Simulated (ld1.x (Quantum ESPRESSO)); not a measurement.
# Logarithmic derivatives: nickel, ultrasoft

ld1.x (Quantum ESPRESSO) 7.5 input, shortened:

```
&input
   title='Ni', zed=28., rel=1, dft='PBE', iswitch=3,
   config='[Ar] 3d8 4s0 4p0 4f-2'
 /
 &inputp
   pseudotype=3, tm=.true., lloc=-2, rcloc=2.15,
   nlcc=.false.
 /
8
4S  1  0   0.00   0.00  1.80  2.35  0.0
4S  1  0   0.00  -1.20  1.80  2.35  0.0
4P  2  1   0.00   0.00  1.50  1.80  0.0
4P  2  1   0.00   0.45  1.50  1.80  0.0
3D  3  2   8.00   0.00  1.40  1.55  0.0
3D  3  2   0.00  -0.20  1.40  1.55  0.0
4F  4  3  -2.00   0.25  2.25  2.55  0.0
4F  4  3  -2.00   2.00  2.25  2.55  0.0
 &test
   configts(1)='3d8 4s0 4p0'
 /
```

The phase is arctan(r·u′/u) with u = r·R(r), unwrapped; energies in Ry, scanned from -4 to 5 Ry. A pole is an energy at which the radial function vanishes at the test radius. The pseudo phase is shifted by a multiple of π to meet the all-electron one at the reference energy, and phase errors are pseudo minus all-electron; the curves can meet again beyond the range given. Levels narrower than the energy grid can be missing from the lists of poles.

| channel | radius (bohr) | reference energy (Ry) | poles, all-electron | poles, pseudo | unbroken range about the reference energy with phases within 0.05 rad | phase error 1 Ry above the reference energy (rad) |
| --- | --- | --- | --- | --- | --- | --- |
| s | 2.75 | -1.59 | -0.53 | -0.53 | below 4.8 | +0.000 |
| p | 2.75 | -1.10 | 0.44 | 0.44 | -2.0 to 3.1 | +0.000 |
| d | 2.75 | -2.08 | -2.03, 2.19 | -2.03, -0.26, 4.00 | below -1.0 | +0.041 |
| f | 2.75 | 0.25 | 3.07 | 3.08 | the whole range | +0.000 |

A Bessel basis up to 400 Ry misses an occupied level by 0.37 Ry, so cutoffs and ghosts were not judged.

Phases in the f channel:

| E (Ry) | all-electron | pseudo |
| --- | --- | --- |
| -4.00 | 1.390 | 1.390 |
| -3.52 | 1.379 | 1.379 |
| -3.04 | 1.365 | 1.365 |
| -2.56 | 1.348 | 1.348 |
| -2.08 | 1.326 | 1.326 |
| -1.60 | 1.297 | 1.297 |
| -1.12 | 1.256 | 1.256 |
| -0.64 | 1.192 | 1.192 |
| -0.16 | 1.081 | 1.081 |
| 0.32 | 0.839 | 0.839 |
| 0.80 | 0.154 | 0.155 |
| 1.28 | -0.851 | -0.851 |
| 1.76 | -1.261 | -1.261 |
| 2.24 | -1.428 | -1.428 |
| 2.72 | -1.521 | -1.521 |
| 3.20 | -1.587 | -1.586 |
| 3.68 | -1.645 | -1.643 |
| 4.16 | -1.708 | -1.705 |
| 4.64 | -1.798 | -1.787 |

The calculation behind this took 1.4 s of wall time on one thread (processor not recorded).
